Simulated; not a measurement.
Cost and result for the atomization energy of C3H8Sn, SMILES `C=[CH][SnH2][CH3]` (12 atoms, 11 bonds).

```xyz
12

C    -0.4726   -1.8518   -0.7102
C    -0.5920   -1.3899    0.5289
Sn   -0.0402    0.5948    1.0661
C     0.6957    1.5780   -0.6853
H    -0.0851   -1.2425   -1.5229
H    -0.7570   -2.8671   -0.9777
H    -0.9873   -2.0536    1.2951
H    -1.4003    1.4257    1.6948
H     1.1652    0.5530    2.2829
H    -0.0788    1.6061   -1.4522
H     1.5645    1.0472   -1.0753
H     0.9878    2.6001   -0.4440
```

Total charge 0; spin multiplicity 1. Correlated methods include outer-core shells of Sn, which these sets cover unevenly. Sn: def2 effective core potential. All single points use the PBE0-D4/def2-TZVP geometry. It is one conformer, not always the lowest. Program: an electronic-structure code. All runs use 4 threads of an INTEL XEON PLATINUM 8581C on a shared host. Times are those of one run each, without the atoms' runs, and a repeat can differ threefold. Electronic energies, without spin–orbit coupling; frozen cores. CCSD(T)/CBS adds CCSD(T) − MP2 in def2-TZVPP to the MP2 limit, and its time is that of the two runs behind it. T1 = 0.012. With those shells the extrapolation isn't a true limit. HSE06 is the plane-wave form, built on full-range PBE exchange.

CCSD(T)/CBS is a level of theory with its own doubt, some kJ/mol a heavy atom from the limit and from the frozen cores, so smaller differences don't rank the functionals.

| level | functions | wall time | atomization (kcal/mol) | difference from CCSD(T)/CBS | per bond |
| --- | --- | --- | --- | --- | --- |
| LDA (SPW92)/def2-TZVPP | 255 | 0.95 s | 1135.9 | 125.0 | 11.4 |
| PBE-D4/def2-TZVPP (with forces) | 255 | 1.8 s | 1017.9 | 7.0 | 0.6 |
| HSE06-D4/def2-TZVPP | 255 | 2.3 s | 1007.1 | -3.8 | -0.3 |
| CAM-B3LYP-D4/def2-TZVPP | 255 | 2.3 s | 1009.7 | -1.2 | -0.1 |
| r2SCANh-D4/def2-TZVPP | 255 | 3 s | 1001.9 | -9.0 | -0.8 |
| B2PLYP/def2-TZVPP | 255 | 4 s | 995.1 | -15.8 | -1.4 |
| PBE-QIDH/def2-TZVPP | 255 | 4 s | 1000.7 | -10.2 | -0.9 |
| CCSD(T)/def2-SVP | 108 | 4.2 s | 958.7 | -52.2 | -4.7 |
| B97M-V/def2-TZVPP | 255 | 4.5 s | 1013.1 | 2.2 | 0.2 |
| ωB97M-V/def2-TZVPP (with forces) | 255 | 7 s | 1007.3 | -3.6 | -0.3 |
| MP2/def2-QZVPP | 493 | 16 s | 1001.9 | -9.0 | -0.8 |
| CCSD(T)/def2-TZVPP | 255 | 96 s | 988.7 | -22.2 | -2.0 |
| CCSD(T)/CBS(def2) | – | 110 s | 1010.9 | 0.0 | 0.0 |

The D4 term adds +8.9 kcal/mol with B3LYP and +4.7 kcal/mol with PBE0; it sums over pairs of atoms, weighted by their polarisabilities, and B3LYP, whose exchange is more repulsive, gets the larger term. From BLYP to BHLYP (50 % exact exchange), in def2-TZVPP and without D4, the atomization energy moves by −10.5 kcal/mol: exact exchange takes away binding that semilocal exchange gives to molecules. Leaving LDA and LC-ωPBE aside and taking each functional with its dispersion term where it has one, the values, not all of them listed here, spread over 33.1 kcal/mol, from BHLYP-D4 to PBE-D4. LDA lies +123.5 kcal/mol from PBE without D4, its usual overbinding.

B3LYP here is the variant with VWN-RPA as its local correlation; programs differ in this.

Spin–orbit coupling would lower the free Sn atoms strongly, and the atomization energy with them, by more than many differences here. For some Ge, Se and Sn compounds the MP2-based and the directly extrapolated limit differ by 10 to 25 kJ/mol.

Hardware for the timed runs behind this: 2 to 4 threads of Intel Xeon Platinum 8581C (where recorded). Some machines were shared with other jobs. The program was a development build.
